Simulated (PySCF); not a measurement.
Isomers of C7H8FNO, mass 141.059 u with the commonest isotopes. Computed with PBE0/pcSseg-1 in PySCF (dipole) on a GFN2-xTB geometry, gas phase. One conformer each, none proved a minimum here; rigid rotors.

**Question.** Order these by radius of gyration √(Σ m r²/M), smallest first.
A. `[CH3:1][CH2:2][C@@H:3]1[C:4](=[O:5])[C@@H:6]([C:7]#[N:8])[C@@H:9]1[F:10]` with C1–C2–C3–C4 -73°
B. `[CH2:1]=[C:2]([F:3])[C:4](=[CH2:5])/[CH:6]=[CH:7]/[NH:8][CH:9]=[O:10]` with C1–C2–C4–C5 -145°, C2–C4–C6–C7 21°, C6–C7–N8–C9 179°, C7–N8–C9–O10 0°
C. `[N:1]#[C:2][C@@H:3]1[CH2:4][CH2:5][CH2:6][C@@:7]2([F:8])[O:9][C@@H:10]12` with C2–C3–C4–C5 -70°, C3–C4–C5–C6 -69°, C4–C5–C6–C7 47°, C5–C6–C7–F8 138°
D. `[CH3:1][C:2]1=[C:3]([C:4]#[N:5])[CH2:6][O:7][C@@H:8]1[CH2:9][F:10]` with O7–C8–C9–F10 -75°, C2–C3–C6–O7 -8°, C3–C6–O7–C8 14°, C6–O7–C8–C9 107°, C1–C2–C8–O7 -173°

**Answer.** C (2.064 Å), D (2.160 Å), A (2.265 Å), B (2.600 Å).

**Question.** Order these by dipole moment, largest first.
A. `[CH3:1][CH2:2][C@@H:3]1[C:4](=[O:5])[C@@H:6]([C:7]#[N:8])[C@@H:9]1[F:10]` with C1–C2–C3–C4 -73°
B. `[N:1]#[C:2][C@@H:3]1[CH2:4][CH2:5][CH2:6][C@@:7]2([F:8])[O:9][C@@H:10]12` with C2–C3–C4–C5 -70°, C3–C4–C5–C6 -69°, C4–C5–C6–C7 47°, C5–C6–C7–F8 138°
C. `[CH3:1][C:2]1=[C:3]([C:4]#[N:5])[CH2:6][O:7][C@@H:8]1[CH2:9][F:10]` with O7–C8–C9–F10 -75°, C2–C3–C6–O7 -8°, C3–C6–O7–C8 14°, C6–O7–C8–C9 107°, C1–C2–C8–O7 -173°

**Answer.** C (4.45 D), A (4.30 D), B (3.15 D).

**Question.** Order these by rotational constant C, smallest first.
A. `[N:1]#[C:2][C@@H:3]1[CH2:4][CH2:5][CH2:6][C@@:7]2([F:8])[O:9][C@@H:10]12` with C2–C3–C4–C5 -70°, C3–C4–C5–C6 -69°, C4–C5–C6–C7 47°, C5–C6–C7–F8 138°
B. `[CH3:1][C:2]1=[C:3]([C:4]#[N:5])[CH2:6][O:7][C@@H:8]1[CH2:9][F:10]` with O7–C8–C9–F10 -75°, C2–C3–C6–O7 -8°, C3–C6–O7–C8 14°, C6–O7–C8–C9 107°, C1–C2–C8–O7 -173°
C. `[CH2:1]=[C:2]([F:3])[C:4](=[CH2:5])/[CH:6]=[CH:7]/[NH:8][CH:9]=[O:10]` with C1–C2–C4–C5 -145°, C2–C4–C6–C7 21°, C6–C7–N8–C9 179°, C7–N8–C9–O10 0°
D. `[CH3:1][CH2:2][C@@H:3]1[C:4](=[O:5])[C@@H:6]([C:7]#[N:8])[C@@H:9]1[F:10]` with C1–C2–C3–C4 -73°

**Answer.** C (543.2 MHz), D (724.1 MHz), B (873.7 MHz), A (984.6 MHz).

```tsv
SMILES	point group	Ia (u·Å²)	Ib (u·Å²)	Ic (u·Å²)	κ	μa (D)	μb (D)	μc (D)
CC[C@@H]1C(=O)[C@@H](C#N)[C@@H]1F	C1	236.66	512.09	697.99	-0.63	3.82	1.96	0.25
N#C[C@@H]1CCC[C@@]2(F)O[C@@H]12	C1	236.27	452.50	513.28	-0.77	0.67	2.64	1.59
C=C(F)C(=C)/C=C/NC=O	C1	194.68	782.22	930.32	-0.90	1.08	3.89	1.52
CC1=C(C#N)CO[C@@H]1CF	C1	240.14	498.21	578.40	-0.77	3.70	1.05	2.24
```

Time and hardware: 4 timed runs behind this (PBE0/pcSseg-1 NMR shielding; inputs of 18 atoms) took 26 to 42 s of wall time each, on one thread of Arm Neoverse V2 or Intel Xeon 6975P-C (where recorded). Some hosts were shared with other jobs, which can slow a run.
